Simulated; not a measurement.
IrC6⁻. Total charge -1; singlet. Geometry r2SCAN-D4/def2-SVPD, basis def2-TZVPD.

```xyz
7

Ir   -0.142   -0.518   -1.821
C    -0.890    1.056    0.078
C     0.494   -0.087    1.284
C     1.228   -1.103    0.829
C    -0.360    0.898    1.292
C    -1.182    0.911   -1.201
C     0.853   -1.157   -0.461
```

```csv
run,HOMO (eV),LUMO (eV)
A,-0.61,0.62
B,0.02,0.31
C,-0.05,0.21
D,-1.06,1.02
E,-3.15,2.92
F,-0.21,0.32
```

In the def2 sets Ir takes a core potential; there is no spin–orbit coupling. No other spin state of charge -1 was run. The structure comes from a short search, and lower isomers may exist.

**Question.** The runs used PBE, PBE0, r2SCAN, r2SCANh, revPBE, ωB97X-V. Estimate which is which.

**Answer.** A r2SCANh (10 % exact exchange); B revPBE (0 % exact exchange); C PBE (0 % exact exchange); D PBE0 (25 % exact exchange); E ωB97X-V (range-separated); F r2SCAN (0 % exact exchange). Exact exchange lowers occupied and raises empty levels; among semilocal functionals meta-GGAs tend to open the gap a little, and such runs are hard to tell apart. The gap grows from 0.26 eV (PBE) to 6.07 eV (ωB97X-V). The restricted singlet is unstable towards broken spin symmetry in Hartree–Fock (as tested in another run); at r2SCANh-D4/def2-TZVPD, revPBE-D4/def2-TZVPD, PBE-D4/def2-TZVPD, PBE0-D4/def2-TZVPD and others this wasn't settled. At revPBE-D4/def2-TZVPD the highest occupied level of the charge -1 singlet lies above zero (up to 0.02 eV). The electron is either unbound and held by the finite basis, or the level is raised by self-interaction error.

Wall times with 7 atoms in the input: revPBE-D4/def2-TZVPD single point, 3.8 s; PBE-D4/def2-TZVPD single point, 4.6 s; PBE0-D4/def2-TZVPD single point, 4.9 s; r2SCAN-D4/def2-TZVPD single point, 6.5 s; r2SCANh-D4/def2-TZVPD single point, 8 s; wB97X-V/def2-TZVPD single point, 36 s. They ran on 4 threads of Arm Neoverse V1. The times give a sense of scale, and aren't a controlled comparison. The hosts were shared, and the program was a development build.
